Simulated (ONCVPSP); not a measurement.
# Cutoff test, francium, ONCV

- Element: francium
- Generator: ONCVPSP 4.0.1
- Type: optimised norm-conserving Vanderbilt (ONCV)
- Functional: PBEsol
- Relativity: scalar-relativistic
- Frozen core: [Xe] 4f14 5d10
- Valence charge: 9
- Reference configuration: 6s2 6p6 6d0.5 7s0.5
- Partial waves: 6s+7s: rc 2.75 bohr, ncon 4, nbas 7, qcut 5.8 1/bohr, 3 projectors, debl 1.3 Ha; 6p: rc 3.65 bohr, ncon 5, nbas 10, qcut 3 1/bohr, 2 projectors, debl 1.5 Ha; 6d: rc 4.00 bohr, ncon 4, nbas 7, qcut 2 1/bohr, 1 projector; f scattering state at 0.38 Ha: rc 3.55 bohr, ncon 4, nbas 9, qcut 2.7 1/bohr, 2 projectors, debl 0.5 Ha
- Local potential: polynomial inside 2.20 bohr (lpopt 5, dvloc0 2 Ha)
- Core correction: Teter function, fcfact 2.75, rcfact 1.75

**Question.** For each optimised wave give the share of its norm inside rc, the residual kinetic energy above qcut (Ha) and the cutoffs (Ha) for errors of 10, 1, 0.1 and 0.01 mHa per electron.

**Answer.**

```
         wave  norm inside rc  residual KE  10 mHa  1 mHa  0.1 mHa  0.01 mHa
           6s           0.942      2.4e-08     6.9    9.3     11.4      13.1
           7s           0.049      4.6e-09     4.6    7.7     10.2      12.2
s projector 3           0.243      1.4e-08     8.0   10.5     12.4      13.7
           6p           0.943      7.3e-06     2.3    3.2      3.8       4.4
p projector 2           0.203      8.9e-05     2.6    3.4      4.4      25.7
           6d           0.211      1.3e-03     1.2    2.2      7.0      10.7
f projector 1           0.464      6.5e-02    12.2   26.9     31.9      44.4
f projector 2           0.279      2.4e-01     8.2   22.3     33.0      36.4
```

The occupied waves need 9.3 Ha and 11 Ha for 1 and 0.1 mHa. The cutoffs count occupied waves only; projector 1 of the f channel, the hardest unoccupied one, needs 27 Ha at the loose tolerance.

Time and hardware: the ONCVPSP run behind this took 7.9 s (wall time) on one thread (processor not recorded).
